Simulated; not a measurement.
The gradient vanishes at this geometry of C2H7FSi.

```xyz
11

C     -0.2494    -0.2150    -0.6395
Si     1.4502     0.1635     0.0160
F      1.7583    -0.7939     1.2717
C     -1.3625     0.0071     0.3912
H     -0.4125     0.4162    -1.5207
H     -0.2631    -1.2480    -1.0012
H      1.5291     1.5570     0.5020
H      2.4971    -0.0820    -0.9964
H     -2.3449    -0.2158    -0.0275
H     -1.3793     1.0419     0.7390
H     -1.2228    -0.6308     1.2653
```
Charge 0, spin multiplicity 1.

Q: A frequency calculation with frozen-core MP2/def2-TZVP, restricted follows. What does it show?

A: Minimum. Harmonic wavenumbers (cm⁻¹): 88, 164, 223, 313, 589, 649, 734, 763, 866, 916, 992, 993, 1014, 1057, 1270, 1279, 1427, 1460, 1522, 1529, 2295, 2301, 3058, 3067, 3112, 3152, 3158. Another start of this set ends 14.8 kcal/mol lower at this level (C[SiH](C)F; Cs).
